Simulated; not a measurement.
All-electron atom: the zinc ion Zn4+ in [Ne] 3s1.5 3p6 3d8 4s0.5 (fractional occupations, a model configuration).

Method: scalar-relativistic Kohn-Sham, exchange-only B88, spin-polarised, spherical densities, finite nucleus; open shells are filled with parallel spins first; Fermi nuclear charge, rms radius 3.9283 fm; computed with a radial shooting solver on a logarithmic mesh with Libxc functionals.

Energy parts (eV):
part                   energy
total              -48645.796
kinetic             49455.599
electron-nucleus  -115444.389
Hartree             19202.626
exchange            -1859.631

Orbitals (lengths in bohr, moments of r in powers of bohr; <r^-3> diverges for s and p1/2):
| orbital | occ. | eigenvalue (eV) | <r^2> | <r^4> | <r^-3> |
|---|---|---|---|---|---|
| 1s up | 1 | -9603.011 | 0.003405 | 0.00002982 | - |
| 1s down | 1 | -9602.586 | 0.003405 | 0.00002982 | - |
| 2s up | 1 | -1233.297 | 0.06040 | 0.006334 | - |
| 2s down | 1 | -1231.351 | 0.06029 | 0.006308 | - |
| 2p up | 3 | -1079.094 | 0.04822 | 0.004693 | 794.9 |
| 2p down | 3 | -1077.536 | 0.04811 | 0.004668 | 796.2 |
| 3s up | 1 | -200.6350 | 0.5141 | 0.4219 | - |
| 3s down | 0.5 | -196.5934 | 0.5173 | 0.4280 | - |
| 3p up | 3 | -154.2944 | 0.5600 | 0.5344 | 109.2 |
| 3p down | 3 | -150.3488 | 0.5649 | 0.5451 | 108.1 |
| 3d up | 5 | -78.8572 | 0.7076 | 1.088 | 11.73 |
| 3d down | 3 | -75.0514 | 0.7249 | 1.150 | 11.56 |
| 4s up | 0.5 | -51.4668 | 3.753 | 20.79 | - |
| 4s down | 0 | -49.1912 | 3.831 | 21.81 | - |
| 4p up | 0 | -40.9262 | 4.764 | 33.97 | 13.55 |
| 4p down | 0 | -38.8144 | 4.925 | 36.60 | 13.15 |
| 4d up | 0 | -26.1386 | 8.198 | 102.5 | 1.255 |

The highest occupied level is 4s up at -51.467 eV. The density falls to 0.001 e/bohr^3 at r = 2.79 bohr.

Cost: the calculation behind this needed 0.26 s on one thread (processor not recorded).
